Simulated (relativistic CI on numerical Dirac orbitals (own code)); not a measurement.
Computed by Dirac-Coulomb-Breit CI, KLI orbitals optimised for each configuration, model QED, unscaled Slater integrals (own radial code, finite nucleus).

The strongest absorption lines from the ground level of an ion, among the configurations computed and to levels below about 45700 eV (vacuum wavelength in nm, gf): 0.02919 (0.043), 0.02931 (0.00085), 0.03015 (0.06), 0.03619 (0.12), 0.03973 (0.0015), 0.04003 (0.27), 0.10837 (0.59), 3.6799 (0.0042).

Task: Which ion is it?
A. Rg CX
B. Rg CVIII
C. No XCIX
D. Rg CVI

Result: B. Rg CVIII has 4 electrons and the ground level 2s² ¹S0; the strongest line goes to 2s2p ¹P°1. The pattern of lines fixes the number of electrons, and along that sequence the line energies rise steadily with the charge (about as its square where n changes within one kind of shell, about linearly where n is kept but much faster in heavy ions where fine structure, which grows about as Z⁴, sets the gap, and irregularly where shells cross), which fixes Z. Configurations outside the model, such as inner-shell arrays, can give stronger lines. At this charge energies of transitions that change n are usually good to better than 1 %, and those within a shell (Δn = 0) to a few per cent.

LS names give the leading component of a level, which can be under half, so a name can repeat, a term be missing and a line seem to break the LS rules.

The calculation behind this took 0.75 s on one thread (processor not recorded).
